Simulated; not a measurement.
Two isomers of CH6GeOSi: A = `[OH][GeH]1[CH2][SiH2]1`, B = `C1[O][GeH2][SiH2]1`.

Gas-phase electronic energies from the program, PBE0-D4/def2-TZVP geometries. CCSD(T)/CBS is the MP2 limit (def2-TZVPP, def2-QZVPP) plus CCSD(T) − MP2 in def2-TZVPP, frozen cores. Functionals use def2-TZVPP. B3LYP here is the variant with VWN-RPA as its local correlation; programs differ in this. For Ge outer-core shells are correlated without core-valence functions, which leaves a few kJ/mol of doubt a bond. Scalar relativity is left out up to krypton. Each species was taken in one conformer, which may not be the lowest.

Problem. Which is lower in electronic energy at CCSD(T)/CBS, and by how much? (Best estimate.)

Solution. The calculation gave: A, by 15.0 kJ/mol.

Problem. Give E(B) − E(A) in kJ/mol with MP2/def2-TZVPP, HF/def2-TZVPP, B3LYP, B2PLYP, CCSD/def2-TZVPP, PBE0-D4, B3LYP-D4. (An estimate is asked.)

Solution. The program gave: MP2/def2-TZVPP 19.0, HF/def2-TZVPP -3.3, B3LYP 5.0, B2PLYP 8.9, CCSD/def2-TZVPP 9.9, PBE0-D4 8.8, B3LYP-D4 3.6. The order is the other way round with HF/def2-TZVPP.

Largest T1 diagnostic: 0.013.

In def2-TZVPP, CCSD(T) changes the Hartree–Fock value by +14.9 kJ/mol (the triples alone add +1.7 kJ/mol) and MP2 changes it by +22.3 kJ/mol.

Wall-clock times of runs on species here (10 atoms): PBE0-D4/def2-TZVPP single point (2 runs), 1.6 to 2.3 s each; MP2/def2-QZVPP single point (2 runs), 13 to 16 s each; PBE0-D4/def2-TZVP relaxation (2 runs), 12 to 22 s each; PBE0-D4/def2-TZVP vibrational analysis, 73 s. They ran on 4 threads of Intel Xeon 6975P-C. The hosts were shared with other jobs. The program was a development build.
